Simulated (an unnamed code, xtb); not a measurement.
**C5H4F4: which of two isomers lies lower**

Structure I is `C=C(/C=C/F)C(F)(F)F`, a singlet and structure II is `FC1=CC[C@@H]1C(F)(F)F`, a singlet. Both are isolated molecules in the gas phase, relaxed with PBE-D3(BJ)/def2-SVP; the shapes shown needn't be the lowest conformers.

I (Å):

```xyz
13

C    -0.4091   -0.0598    2.3502
C    -0.6862   -0.7476    1.2167
C    -1.4955   -1.9621    1.2125
C    -1.8184   -2.7050    0.1327
C    -0.1380   -0.2430   -0.1065
F    -2.5708   -3.8048    0.2529
F     0.6571   -1.1739   -0.6963
F    -1.1406    0.0258   -0.9834
F     0.5920    0.8827    0.0272
H    -0.7947   -0.4051    3.3209
H     0.2021    0.8520    2.3298
H    -1.8786   -2.3027    2.1879
H    -1.5178   -2.5039   -0.9075
```

II (Å):

| atom | x (Å) | y (Å) | z (Å) |
| --- | --- | --- | --- |
| C | -1.9854 | -0.5787 | 1.2455 |
| C | -1.8014 | -1.5273 | 2.1852 |
| C | -0.7735 | -2.2467 | 1.3199 |
| C | -1.0303 | -1.1484 | 0.2261 |
| C | 0.1658 | -0.3061 | -0.1776 |
| F | -2.7441 | 0.5069 | 1.1548 |
| F | 1.0661 | -1.0454 | -0.8692 |
| F | -0.2104 | 0.7263 | -0.9670 |
| F | 0.8035 | 0.2122 | 0.8981 |
| H | -2.2189 | -1.7262 | 3.1803 |
| H | 0.2633 | -2.2489 | 1.7138 |
| H | -1.0426 | -3.2712 | 0.9900 |
| H | -1.5025 | -1.5311 | -0.7027 |

Which of the two would you expect CCSD(T)/def2-SVP + ΔMP2/def2-TZVPP electronic energies to favour?

Structure I; the calculation gives E(II) − E(I) = +20.4 kJ/mol.

How the difference moves with the method:

```json
{"level": "GFN2-xTB", "geometry": "GFN2-xTB", "E(II) − E(I) (kJ/mol)": "−10.4", "departure from the last row (kJ/mol)": "−30.8", "job, with rough time for the two": "optimisation"}
{"level": "HF/STO-3G", "geometry": "GFN2-xTB", "E(II) − E(I) (kJ/mol)": "−72.0", "departure from the last row (kJ/mol)": "−92.4", "job, with rough time for the two": "single point, 0.32 s"}
{"level": "r2SCAN-D4/def2-SVP", "geometry": "GFN2-xTB", "E(II) − E(I) (kJ/mol)": "+16.7", "departure from the last row (kJ/mol)": "−3.7", "job, with rough time for the two": "single point, 3.3 s"}
{"level": "PBE-D3(BJ)/def2-SVP", "geometry": "PBE-D3(BJ)/def2-SVP", "E(II) − E(I) (kJ/mol)": "+9.7", "departure from the last row (kJ/mol)": "−10.7", "job, with rough time for the two": "optimisation, 14 s"}
{"level": "HF/def2-SVP", "geometry": "PBE-D3(BJ)/def2-SVP", "E(II) − E(I) (kJ/mol)": "+26.0", "departure from the last row (kJ/mol)": "+5.6", "job, with rough time for the two": "part of the CCSD(T) run"}
{"level": "MP2/def2-SVP", "geometry": "PBE-D3(BJ)/def2-SVP", "E(II) − E(I) (kJ/mol)": "+7.4", "departure from the last row (kJ/mol)": "−12.9", "job, with rough time for the two": "part of the CCSD(T) run"}
{"level": "CCSD(T)/def2-SVP", "geometry": "PBE-D3(BJ)/def2-SVP", "E(II) − E(I) (kJ/mol)": "+18.6", "departure from the last row (kJ/mol)": "−1.7", "job, with rough time for the two": "single point"}
{"level": "CCSD(T)/def2-SVP + ΔMP2/def2-TZVPP", "geometry": "PBE-D3(BJ)/def2-SVP", "E(II) − E(I) (kJ/mol)": "+20.4", "departure from the last row (kJ/mol)": "", "job, with rough time for the two": "single point, 1.7 min"}
```

As drawn, II has 2 C–C in place of 1 C=C. Structure I has no ring, II a 4-membered ring.

GFN2-xTB, HF/STO-3G put the two in the other order. The largest departure from CCSD(T)/def2-SVP + ΔMP2/def2-TZVPP is that of HF/STO-3G, 92.4 kJ/mol. The last row adds to CCSD(T) the change of the MP2 difference between the two basis sets, here +1.7 kJ/mol.

With thermal terms from frequencies at re-optimised GFN2-xTB minima (ideal gas, soft modes damped towards free rotors, one conformer each, 298.15 K, 1 atm): on the last row, ΔE + ΔZPE = +25.5, ΔH = +23.5, ΔG = +27.7 kJ/mol.

The correlated steps freeze 9 core orbitals. Mirror images aren't counted in ΔG. Codes used: unnamed code, xtb 6.7.1; the last row on 4 threads of Arm Neoverse V2 on a shared host.

Wall time of the runs with 13 atoms in the input: unnamed code (10 runs), 0.16 to 45 s each. They ran on 4 threads of Arm Neoverse V2. The times give a sense of scale. The machines were shared, and the unnamed code was a development build.
